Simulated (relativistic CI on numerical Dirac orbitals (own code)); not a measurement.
Ra LXVIII: computed level list

Calculated at this level of theory: Dirac-Coulomb-Breit CI, orbitals from a KLI potential per configuration, a model potential for QED, unscaled Slater integrals (own radial code, finite nucleus).

CI space (outside the closed core [Ne]): 3s2.3p6.3d3, 3s2.3p5.3d4, 3s.3p6.3d4, 3s2.3p6.3d2.4s, 3s2.3p6.3d2.4p, 3s2.3p6.3d2.4d, 3s2.3p5.3d3.4s, 3s2.3p6.3d2.4f, 3s2.3p5.3d3.4p, 3s.3p6.3d3.4s, 3s2.3p6.3d.4s.4p, 3p6.3d4.4p, 3s.3p6.3d3.4p, 3s2.3p6.3d2.5s, 3s2.3p6.3d2.5p, 3s2.3p6.3d.4p.4d, 3s2.3p6.3d2.5d, 3s2.3p6.3d2.5f, 3s2.3p6.3d2.5g, 3s.3p6.3d2.4s.4p, 3s2.3p6.3d2.6s, 3p6.3d5, 3p5.3d6, 3p5.3d5.4s, 3s2.3p6.3d.4s2, 3s2.3p6.4s2.4p, 3s2.3p6.4s2.4d, 3p6.3d4.4s, 3p5.3d4.4s2, 3s2.3p6.3d.4s.4d, 3s2.3p6.4s.4p.4d, 3s2.3p6.4s.4d2, 3s2.3p5.3d.4s2.4d, 3s2.3p6.3d.4p2, 3s2.3p6.4s.4p2, 3s2.3p6.4p3, 3s2.3p6.4p2.4d, 3s2.3p5.3d.4s.4p2, 3s2.3p6.3d.4d2, 3s2.3p6.4p.4d2, 3s2.3p6.4d3, 3s2.3p5.3d.4s.4d2, 3s.3p6.3d2.4s2, 3s.3p6.3d.4s2.4p, 3s.3p6.3d.4s2.4d. Double excitations out of closed p, d and f shells are left out; levels of such configurations are missing from the list, as are those of other unlisted configurations, and high levels can miss mixing partners. These lack a partner that the ground configuration has and come out too high: 3s2.3p5.3d3.4p.

The lowest level is 3s2.3p6.3d3 2D_3/2, with 42 % of that term; Hund's rules for 3s2.3p6.3d3 give 4F with J = 3/2, of which the calculation keeps J, while another term leads.

```tsv
No.	Configuration	Term	J	E (eV)	%	Next component (%)
1	3s2.3p6.3d3	2D	3/2	0.000	42	39 4F
2	3s2.3p6.3d3	4F	5/2	155.984	79	19 2D
3	3s2.3p6.3d3	4P	3/2	163.725	38	34 4F
4	3s2.3p6.3d3	2H	9/2	167.315	49	41 2G
5	3s2.3p6.3d3	2G	7/2	168.712	51	26 4F
6	3s2.3p6.3d3	4P	1/2	170.726	56	44 2P
7	3s2.3p6.3d3	2D	5/2	202.528	51	25 2F
8	3s2.3p6.3d3	4F	7/2	322.563	72	26 2G
9	3s2.3p6.3d3	4F	9/2	328.441	48	40 2H
10	3s2.3p6.3d3	4P	3/2	336.161	40	36 2D
11	3s2.3p6.3d3	2H	11/2	339.663	100	
12	3s2.3p6.3d3	2P	1/2	339.938	56	44 4P
13	3s2.3p6.3d3	4P	5/2	340.618	44	36 2D
14	3s2.3p6.3d3	2F	7/2	352.442	75	23 2G
15	3s2.3p6.3d3	2F	5/2	353.680	47	37 2D
16	3p5.3d4(3P)	4D°	3/2	362.979	20	19 4P°
17	3s2.3p6.3d3	2D	3/2	381.164	84	12 2P
18	3s2.3p6.3d3	2G	9/2	495.848	47	42 4F
19	3p5.3d4(3P)	4D°	5/2	510.780	29	22 6D°
20	3s2.3p6.3d3	2P	3/2	514.293	45	37 2D
21	3p5.3d4(5D)	4P°	1/2	520.719	27	23 2P°
22	3p5.3d4(3P)	2D°	3/2	521.920	25	22 4F°
23	3p5.3d4(3F)	4F°	9/2	523.561	27	21 2G°
24	3p5.3d4(1D)	2F°	7/2	524.246	26	22 4D°
25	3s2.3p6.3d3	2D	5/2	527.281	57	21 2F
26	3p5.3d4(1G)	2H°	11/2	527.690	30	30 4G°
27	3s2.3p5.3d4	2F°	7/2	532.161	20	20 2G°
28	3s2.3p5.3d4	2D°	5/2	539.520	23	23 2F°
29	3p5.3d4(3F)	4D°	3/2	545.052	22	18 4P°
30	3p5.3d4(3F)	4D°	5/2	548.865	24	18 4F°
31	3p5.3d4(3F)	2G°	9/2	549.564	32	20 4F°
32	3p5.3d4(3D)	2F°	7/2	554.706	24	24 4F°
33	3p5.3d4(5D)	4D°	1/2	576.240	41	33 2P°
34	3p5.3d4(1G)	2F°	5/2	582.399	40	31 4G°
35	3p5.3d4(1F)	2D°	3/2	591.653	39	31 4F°
36	3p5.3d4(5D)	6D°	7/2	671.921	30	21 6F°
37	3p5.3d4(5D)	6D°	9/2	672.679	28	16 4H°
38	3p5.3d4(5D)	4P°	1/2	679.771	31	29 4D°
39	3p5.3d4(3F)	4G°	11/2	679.790	31	23 6F°
40	3p5.3d4(5D)	4F°	3/2	680.270	23	22 2P°
41	3p5.3d4(5D)	6P°	5/2	683.797	23	23 4F°
42	3p5.3d4(3H)	4I°	13/2	684.851	46	43 4H°
43	3p5.3d4(1I)	2K°	15/2	687.847	55	45 4I°
44	3s2.3p5.3d4	4F°	7/2	688.428	22	21 2G°
45	3p5.3d4(3G)	4G°	11/2	688.802	31	26 2I°
```

Energies count from the lowest computed level; ° marks odd parity. Percentages are summed over parent terms; the parents shown are those of the largest component, closed shells are left out there.

The mean weight of the leading LS term, summed over parents, in these 45 levels is 41 %, and that of the leading jj configuration (from the same eigenvectors) 99 %, so jj coupling describes them better and the LS labels are nominal.

At this charge energies of transitions that change n are usually good to better than 1 %, and those within a shell (Δn = 0) to a few per cent.

LS names give the leading component of a level, which can be under half, so a name can repeat, a term be missing and a line seem to break the LS rules.

Time and hardware: the calculation behind this needed 3.7 s of wall time on one thread of Intel Xeon 6975P-C (Granite Rapids). The host was shared with other jobs.
